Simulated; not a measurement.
Fe V, configuration [Ar] 3d4. All-electron calculation, non-relativistic Kohn-Sham, PBE, spin-polarised, spherical densities, point nucleus; open shells are filled with parallel spins first. Program: a radial shooting solver on a logarithmic mesh with Libxc functionals.

Local quantities along the radius. ELF = 1/(1 + alpha^2) is the electron localisation function; alpha = (tau - tau_W)/tau_unif compares the Pauli kinetic energy density with that of the uniform gas (summed over spins); -r V(r) is the screened charge that the Kohn-Sham potential of spin up presents (atomic units); 4 pi r^2 rho is in e/bohr.

r (bohr)    ELF    alpha  -r V(r)  4 pi r^2 rho
0.002461  1.000  0.01504    25.81        0.7981
0.003104  1.000  0.01573    25.75         1.228
0.003946  1.000  0.01668    25.67         1.899
0.005016  1.000  0.01799    25.57         2.903
0.006326  1.000  0.01972    25.45         4.313
0.008042  1.000  0.02225    25.29         6.375
0.01022   0.999  0.02596    25.09         9.200
0.01289   0.999  0.03137    24.85         12.74
0.01639   0.998  0.04021    24.53         17.19
0.02083   0.997  0.05514    24.14         22.10
0.02628   0.993  0.08105    23.67         26.62
0.0334    0.983   0.1333    23.09         30.04
0.04212   0.946   0.2399    22.43         31.15
0.05355   0.810   0.4847    21.61         29.66
0.06808   0.509   0.9819    20.65         26.53
0.08585   0.297    1.539    19.59         24.42
0.1091    0.324    1.443    18.37         25.71
0.1387    0.566   0.8761    17.07         30.48
0.175     0.771   0.5447    15.70         34.51
0.2224    0.826   0.4594    14.20         32.87
0.2828    0.688   0.6738    12.65         24.53
0.3566    0.281    1.600    11.15         15.80
0.4533    0.197    2.021    9.649         12.71
0.5763    0.567   0.8736    8.330         15.00
0.7268    0.793   0.5112    7.112         15.99
0.9239    0.795   0.5075    6.071         12.28
1.175     0.648   0.7365    5.336         6.496
1.481     0.340    1.392    4.859         2.463
1.883     0.083    3.333    4.587        0.6274
2.394     0.011    9.500    4.468        0.1083
3.019     0.001    33.48    4.301       0.01248

On this mesh the ELF has minima near r = 0.097, 0.40 bohr, which separate the shells, and maxima near 0.22 (0.83), 0.82 (0.81).

Timing: the calculation behind this needed 0.14 s on one thread (processor not recorded).
